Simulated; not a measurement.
Values are calculated unless marked as measured or tabulated.
All-electron atom: Zr+ in [Kr] 4d2 5s1.

Level of theory: scalar-relativistic Kohn-Sham, B86b exchange with PBE correlation, spin-polarised, spherical densities, finite nucleus; open shells are filled with parallel spins first (spin-orbit coupling, left out, can overturn this in heavy ions); Fermi nuclear charge, rms radius 4.2694 fm (a radial shooting solver on a logarithmic mesh with Libxc functionals).

Energy parts (eV):
total: -97928.365
kinetic: 100690.406
electron-nucleus: -235526.445
Hartree: 40018.535
exchange-correlation: -3110.861

Orbitals (lengths in bohr, moments of r in powers of bohr; r(90%) holds 90 % of the orbital's charge):
orbital	occ.	eigenvalue (eV)	r(90%)	<r^4>	<r>	<1/r>
1s up	1	-17833.92	0.0664	8.869e-06	0.03706	41.26
1s down	1	-17833.91	0.0664	8.869e-06	0.03706	41.26
2s up	1	-2476.757	0.251	0.001673	0.1626	9.250
2s down	1	-2476.592	0.251	0.001673	0.1626	9.251
2p up	3	-2209.336	0.231	0.001202	0.1417	9.013
2p down	3	-2209.214	0.231	0.001201	0.1417	9.014
3s up	1	-411.4408	0.678	0.09047	0.4584	3.140
3s down	1	-411.3373	0.678	0.09042	0.4584	3.140
3p up	3	-324.3153	0.700	0.1019	0.4621	2.981
3p down	3	-324.2021	0.700	0.1018	0.4621	2.981
3d up	5	-181.3472	0.728	0.1218	0.4526	2.740
3d down	5	-181.1817	0.728	0.1214	0.4525	2.740
4s up	1	-61.5780	1.78	4.299	1.216	1.112
4s down	1	-60.4689	1.76	4.188	1.209	1.120
4p up	3	-39.6296	2.04	7.526	1.373	0.9725
4p down	3	-38.3099	2.02	7.250	1.361	0.9819
4d up	2	-10.6664	3.42	59.22	2.131	0.6252
5s up	1	-10.5574	4.89	244.8	3.362	0.3814
4d down	0	-8.8424	3.35	55.92	2.092	0.6385

The highest occupied level is 5s up at -10.557 eV. Summed over all electrons, <r^2> = 44.60 bohr^2, which gives a Langevin (diamagnetic) susceptibility term of -35.3 x 10^-6 cm^3/mol. The spin density at the nucleus is 10.25 e/bohr^3 (1s 0.06, 2s -0.25, 3s 0.17, 4s -1.55, 5s 11.81).

Cost: the run behind this needed 0.22 s on one thread (processor not recorded).
